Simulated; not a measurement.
Reactions of `O[SiH]1C=C1S`.

Computed with an electronic-structure code on PBE0-D4/def2-TZVP structures; ΔE is electronic, products minus reactants. CCSD(T)/CBS is the MP2 limit (def2-TZVPP, def2-QZVPP) plus CCSD(T) − MP2 in def2-TZVPP, frozen cores. This one scheme is used for every species, atoms too. Open shells (•) are unrestricted, without spin–orbit coupling. Spin–orbit coupling would lower the free atoms: a little for C, O, S, Si. Bonds to Ti are less sure, by a few kJ/mol each and by 10 to 20 or more in all where they break to atoms, as the def2 sets lack core-valence functions. Scalar relativity is left out up to krypton. Each species was taken in one conformer, which may not be the lowest.

| reaction | HF/CBS(def2) (kJ/mol) | CCSD/CBS(def2) (kJ/mol) | CCSD(T)/CBS(def2) (kJ/mol) |
| --- | --- | --- | --- |
| `O[SiH]1C=C1S` + H₂ → `O[SiH]1C=C1` + H₂S | -63 | -43 | -36 |
| `O[SiH]1C=C1S` + H₂ → `SC1=C[SiH2]1` + H₂O | 83 | 83 | 85 |
| `O[SiH]1C=C1S` + `[NH2][Ti]([OH])([OH])[OH]` → `N[SiH]1C=C1S` + `[OH][Ti]([OH])([OH])[OH]` | -18 | -14 | -13 |
| `O[SiH]1C=C1S` + NH₃ → `N[SiH]1C=C1S` + H₂O | 46 | 39 | 39 |
| `O[SiH]1C=C1S` → `O=CC([SiH3])=S` | 98 | 115 | 110 |
| `O[SiH]1C=C1S` → `[SiH3]OC1=CS1` | 178 | 186 | 183 |
| `O[SiH]1C=C1S` + H–F → `O[SiH]1C=C1F` + H₂S | 38 | 61 | 64 |
| `O[SiH]1C=C1S` + `C[SiH2]O` → `SC1=C[SiH2]1` + `C[SiH](O)O` | -8 | -12 | -12 |
| `O[SiH]1C=C1S` → 2 C• + 4 H• + O• + S• + Si• | 2408 | 3374 | 3445 |
| `O[SiH]1C=C1S` → `OC1=C[SiH]1S` | 78 | 77 | 76 |

Largest T1 diagnostic: 0.024, for `[NH2][Ti]([OH])([OH])[OH]`.

Wall-clock times of runs on species here (2 to 10 atoms): PBE0-D4/def2-TZVPP single point (17 runs), 0.05 to 6 s each; MP2/def2-QZVPP single point (11 runs), 14 to 37 s each; PBE0-D4/def2-TZVP relaxation (17 runs), 0.15 to 44 s each; PBE0-D4/def2-TZVP vibrational analysis (12 runs), 0.15 s to 4.1 min each. They ran on 2 to 4 threads of various AMD EPYC, Arm Neoverse and Intel Xeon processors (where recorded). Some hosts were shared with other jobs. The program was a development build.
